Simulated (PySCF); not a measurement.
A table of computed properties in which two entries of one column were swapped by mistake.

```
no.                species (SMILES)  level of the electronic properties  smallest rotational constant  dipole moment  HOMO–LUMO gap  HOMO energy
  1  C=N[C@@H](C)[Si@](C)(O)[SiH2]N                       PBE0/pcSseg-1                     0.704 GHz         1.41 D        6.51 eV     -6.81 eV
  2       C=C[Si@@H](O[SiH2]N)N(C)C                       PBE0/pcSseg-1                     0.547 GHz         1.62 D        5.96 eV     -6.25 eV
  3   N#CC#C[SiH2][C@H]([SiH3])OC=O                       PBE0/pcSseg-1                     0.859 GHz         6.00 D        6.81 eV     -8.33 eV
  4       C#C[Si@@H](C)NC(=O)[SiH3]                     B3LYP/def2-SVPD                     0.609 GHz         2.93 D        6.15 eV     -7.06 eV
  5                CC(C)=C/C(F)=C/F                     B3LYP/def2-SVPD                     0.393 GHz         2.89 D        5.24 eV     -6.21 eV
  6                C=CC/C=N/[SiH2]P                 CAM-B3LYP/def2-SVPD                     0.674 GHz         1.67 D        8.70 eV     -8.39 eV
```

Geometries and rotational constants: GFN2-xTB. Species are written as SMILES; each is one conformer at its optimised geometry, gas phase, non-relativistic unless stated; the electronic structure was computed with PySCF and density fitting.

The conformers computed, where there is a choice (atom-mapped SMILES and torsion angles):
- `[N:1]#[C:2][C:3]#[C:4][SiH2:5][C@H:6]([SiH3:7])[O:8][CH:9]=[O:10]`: C4–Si5–C6–Si7 -72°, Si5–C6–O8–C9 14°, C6–O8–C9–O10 -3°
- `[CH:1]#[C:2][Si@@H:3]([CH3:4])[NH:5][C:6](=[O:7])[SiH3:8]`: C2–Si3–N5–C6 175°, Si3–N5–C6–O7 0°
- `[CH3:1][C:2]([CH3:3])=[CH:4]/[C:5]([F:6])=[CH:7]/[F:8]`: C2–C4–C5–F6 3°
- `[CH2:1]=[CH:2][CH2:3]/[CH:4]=[N:5]/[SiH2:6][PH2:7]`: C1–C2–C3–C4 -22°, C2–C3–C4–N5 120°, C4–N5–Si6–P7 103°, H–P7–Si6–N5 156°, H–P7–Si6–N5 63°

The conformers of `C=N[C@@H](C)[Si@](C)(O)[SiH2]N` and `C=C[Si@@H](O[SiH2]N)N(C)C` aren't listed.

**Question.** Which two entries changed places?

**Answer.** The smallest rotational constant of rows 3 and 5. The true values are 0.393 GHz for `N#CC#C[SiH2][C@H]([SiH3])OC=O` (17 atoms, 88 electrons) and 0.859 GHz for `CC(C)=C/C(F)=C/F` (16 atoms, 62 electrons), the smallest and the largest in that column.

**Question.** Restore the column in rising order.

**Answer.** row 3: 0.393 GHz, row 2: 0.547 GHz, row 4: 0.609 GHz, row 6: 0.674 GHz, row 1: 0.704 GHz, row 5: 0.859 GHz.

**Question.** Give the restored column in cm⁻¹.

**Answer.** row 1: 0.0235 cm⁻¹, row 2: 0.0182 cm⁻¹, row 3: 0.0131 cm⁻¹, row 4: 0.0203 cm⁻¹, row 5: 0.0286 cm⁻¹, row 6: 0.0225 cm⁻¹.

Wall-clock times: TDDFT CAM-B3LYP/def2-SVPD (17 atoms), 51 s on one thread of Arm Neoverse V1; TDDFT B3LYP/def2-SVPD (2 runs, 16 to 17 atoms), 84 s to 1.7 min each on one thread of Arm Neoverse N1; PBE0/pcSseg-1 NMR shielding (3 runs, 17 to 23 atoms), 87 s to 1.8 min each on one thread of Arm Neoverse N1. Each time covers all that its run computed. The hosts were shared, so the times are rough.
